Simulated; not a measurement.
Problem. The mean radii <r> (bohr) of the occupied orbitals of an atom or ion are listed with their occupations. Method: scalar-relativistic Kohn-Sham, LDA (Slater exchange, VWN5 correlation), spin-polarised, spherical densities, finite nucleus; Fermi nuclear charge, rms radius of each element as measured or else 0.836 A^(1/3) + 0.57 fm; computed with a radial shooting solver on a logarithmic mesh with Libxc functionals.

| orbital | occ. | <r> |
|---|---|---|
| 1s down | 1 | 0.01106 |
| 1s up | 1 | 0.01106 |
| 2s up | 1 | 0.04638 |
| 2s down | 1 | 0.04638 |
| 2p up | 3 | 0.04522 |
| 2p down | 3 | 0.04522 |
| 3s up | 1 | 0.1203 |
| 3s down | 1 | 0.1203 |
| 3p up | 3 | 0.1279 |
| 3p down | 3 | 0.1279 |
| 3d up | 5 | 0.1173 |
| 3d down | 5 | 0.1173 |
| 4s up | 1 | 0.2573 |
| 4s down | 1 | 0.2573 |
| 4p up | 3 | 0.2836 |
| 4p down | 3 | 0.2835 |
| 4d up | 5 | 0.2927 |
| 4d down | 5 | 0.2926 |
| 4f up | 7 | 0.2802 |
| 4f down | 7 | 0.2800 |
| 5s up | 1 | 0.5130 |
| 5s down | 1 | 0.5121 |
| 5p up | 3 | 0.5834 |
| 5p down | 3 | 0.5826 |
| 5d up | 5 | 0.6579 |
| 5d down | 5 | 0.6577 |
| 6s up | 1 | 1.019 |
| 6s down | 1 | 1.025 |
| 5f up | 7 | 0.7863 |
| 5f down | 1 | 0.7903 |
| 6p up | 3 | 1.193 |
| 6p down | 3 | 1.203 |

Name the element and its charge. Open shells, if any, are filled with parallel spins first.

Solution. Z = 105, dubnium, charge +11: Db11+ in [Rn] 5f8. The 1s radius gives Z: for a bare nucleus <r> = (2 gamma + 1)/(2Z) with gamma = sqrt(1 - (Z/c)^2), 0.01088 bohr for Z = 105, and screening makes it slightly larger (0.01106 here). The occupations add up to 94, and the charge is Z minus that.

Timing: the calculation behind this needed 0.28 s of wall time on one thread (processor not recorded).
